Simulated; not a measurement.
Stepwise reaction of `C[N](C)[Ge][N](C)C` with hydrogen, as a gas-phase model of exchange steps in deposition or etching. ΔE in kJ/mol.

Gas-phase electronic energies from the program, PBE0-D4/def2-TZVP geometries. CBS: MP2 limit from def2 TZ/QZ plus the TZ coupled-cluster correction, frozen cores. This one scheme is used for every species. DFT in def2-TZVPP. B3LYP here is the variant with VWN-RPA as its local correlation; programs differ in this. For Ge outer-core shells are correlated without core-valence functions, which leaves a few kJ/mol of doubt a bond. Scalar relativity is left out up to krypton. Each species was taken in one conformer, which may not be the lowest.

| step | reaction | PBE-D4 | B3LYP-D4 | ωB97M-V | CCSD(T)/CBS |
| --- | --- | --- | --- | --- | --- |
| 2 | `C[N](C)[GeH]` + H₂ → `[GeH2]` + `CNC` | 88.6 | 81.0 | 72.6 | 85.3 |

**Question.** Give the row of step 1, `C[N](C)[Ge][N](C)C` + H₂ → `C[N](C)[GeH]` + `CNC`. (An estimate is asked.)

**Answer.** The program gave:
| step | reaction | PBE-D4 | B3LYP-D4 | ωB97M-V | CCSD(T)/CBS |
| --- | --- | --- | --- | --- | --- |
| 1 | `C[N](C)[Ge][N](C)C` + H₂ → `C[N](C)[GeH]` + `CNC` | 30.0 | 28.5 | 24.2 | 30.0 |

**Question.** By hand: ΔE of the 2 steps together at CCSD(T)/CBS.

**Answer.** (30.0) + (85.3) = 115.3 kJ/mol, or 57.6 kJ/mol a step.

In ΔE each step is higher than the one before. All are uphill at CCSD(T)/CBS. PBE-D4 differs from CCSD(T)/CBS by 0.0 to 3.3 kJ/mol a step. Isolated molecules leave out the surface, adducts and barriers. Largest T1 diagnostic: 0.016.

Wall times of runs on species here (2 to 19 atoms): PBE-D4/def2-TZVPP single point (5 runs), 0.1 to 3.9 s each on 2 to 4 threads, plus one NVIDIA H100 GPU for one of the runs; PBE0-D4/def2-TZVP vibrational analysis (4 runs), 0.15 to 67 s each on 2 to 4 threads. They ran on AMD EPYC 7R13 or AMD EPYC 9R45 (where recorded). Some hosts and some GPUs were shared, so the times are rough. The program was a development build.
